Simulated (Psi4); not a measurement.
The Psi4 input:
```
memory 2 GB

molecule {
0 2
C    -0.15812136    0.84949158    0.00022359
C     0.97259348    1.42818972    0.01535444
Cl   -0.33990486   -0.95740851   -0.00651845
H    -1.13412407    1.30084788   -0.01044600
H     2.02567392    1.30900905    0.02779152
}

set {
  basis sto-3g
  reference uhf
  freeze_core true
  mp2_type conv
  scf_type pk
  puream true
  d_convergence 1e-8
}

energy('mp2')
print_variables()
```

Task: What number of basis functions does MP2/STO-3G (Psi4) give?

Result: 21

Task: What total energy does MP2/STO-3G give?

Result: -530.5218 Eh

Task: What MP2 correlation energy does MP2/STO-3G give?

Result: -0.0898 Eh

Task: Give the SCF-reference <S^2> at the level MP2/STO-3G.

Result: 1.057

These values belong to the state on which the SCF converged, which isn't shown to be the lowest.
